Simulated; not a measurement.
Ionisation ladder of americium, from Am to Am21+. Each ion is in the ground configuration listed by NIST, and IE = E(next ion) - E(this ion). Method: Dirac Kohn-Sham, BLYP, spin-unpolarised, spherical densities, finite nucleus; open shells fill j = l - 1/2 first; Fermi nuclear charge, rms radius 5.9048 fm; computed with a radial shooting solver on a logarithmic mesh with Libxc functionals.

| species | configuration | E (hartree) | IE, Delta-SCF (eV) | -e(HOMO) (eV) | HOMO | IE, NIST (eV) | kind | error (eV) |
|---|---|---|---|---|---|---|---|---|
| Am | [Rn] 5f7 7s2 | -30497.5155 | 6.344 | 1.416 | 5f7/2 | 5.974 | exp. | +0.370 |
| Am+ | [Rn] 5f7 7s1 | -30497.2823 | 11.947 | 7.695 | 5f7/2 | 11.7 | semi-emp. | +0.247 |
| Am2+ | [Rn] 5f7 | -30496.8433 | 21.411 | 14.935 | 5f7/2 | 21.7 | semi-emp. | -0.289 |
| Am3+ | [Rn] 5f6 | -30496.0565 | 36.904 | 29.464 | 5f5/2 | 36.8 | semi-emp. | +0.104 |
| Am4+ | [Rn] 5f5 | -30494.7003 | 52.701 | 44.584 | 5f5/2 | 50 | theory | +2.701 |
| Am5+ | [Rn] 5f4 | -30492.7635 | 69.715 | 61.019 | 5f5/2 | 68 | theory | +1.815 |
| Am6+ | [Rn] 5f3 | -30490.2016 | 94.251 | 78.587 | 5f5/2 | 95 | theory | -0.749 |
| Am7+ | [Hg] 5f3 6p5 | -30486.7379 | 108.27 | 93.943 | 5f5/2 | 110 | theory | -1.7 |
| Am8+ | [Hg] 5f3 6p4 | -30482.7590 | 122.64 | 109.78 | 5f5/2 | 125 | theory | -2.4 |
| Am9+ | [Hg] 5f3 6p3 | -30478.2523 | 137.32 | 126.08 | 5f5/2 | 141 | theory | -3.7 |
| Am10+ | [Hg] 5f3 6p2 | -30473.2057 | 153.23 | 142.81 | 5f5/2 | 163 | theory | -9.8 |
| Am11+ | [Hg] 5f2 6p2 | -30467.5744 | 174.61 | 163.79 | 5f5/2 | 184 | theory | -9.4 |
| Am12+ | [Hg] 5f1 6p2 | -30461.1577 | 196.74 | 185.55 | 5f5/2 | 206 | theory | -9.3 |
| Am13+ | [Hg] 6p2 | -30453.9275 | 226.78 | 217.92 | 6p1/2 | 225 | theory | +1.8 |
| Am14+ | [Hg] 6p1 | -30445.5934 | 244.69 | 235.69 | 6p1/2 | 242 | theory | +2.7 |
| Am15+ | [Hg] | -30436.6013 | 289.51 | 279.92 | 6s1/2 | 284 | theory | +5.5 |
| Am16+ | [Xe] 4f14 5d10 6s1 | -30425.9621 | 308.89 | 299.14 | 6s1/2 | 305 | theory | +3.9 |
| Am17+ | [Xe] 4f14 5d10 | -30414.6105 | 424.51 | 410.34 | 5d5/2 | 424 | theory | +0.5 |
| Am18+ | [Xe] 4f14 5d9 | -30399.0100 | 453.15 | 438.76 | 5d5/2 | 451 | theory | +2.1 |
| Am19+ | [Xe] 4f14 5d8 | -30382.3571 | 482.22 | 467.61 | 5d5/2 | 481 | theory | +1.2 |
| Am20+ | [Xe] 4f14 5d7 | -30364.6360 | 511.70 | 496.89 | 5d5/2 | 511 | theory | +0.7 |
| Am21+ | [Xe] 4f14 5d6 | -30345.8315 | 541.58 | 526.57 | 5d5/2 | 541 | theory | +0.6 |

Reference values: NIST Atomic Spectra Database (exp. = measured, semi-emp. = semi-empirical, theory = theoretical value adopted there). Errors are taken from the NIST values before rounding. The ionisation energy per charge of the ion left behind rises most, in proportion, at Am17+ ([Xe] 4f14 5d10), from 18.170 to 23.584 eV. Against the entries that are not theoretical the mean signed error is +1.8 % and the largest +6.2 %. Spin polarisation and multiplet splitting are left out, so open shells lie too high by an amount that depends on their filling.

Beside tabulated values, note that spin-unpolarised runs miss the spin-polarisation part of the exchange energy of open shells.

Cost: 23 timed runs behind this needed 0.16 to 0.24 s of wall time each (median 0.2 s), on one thread (processor not recorded).
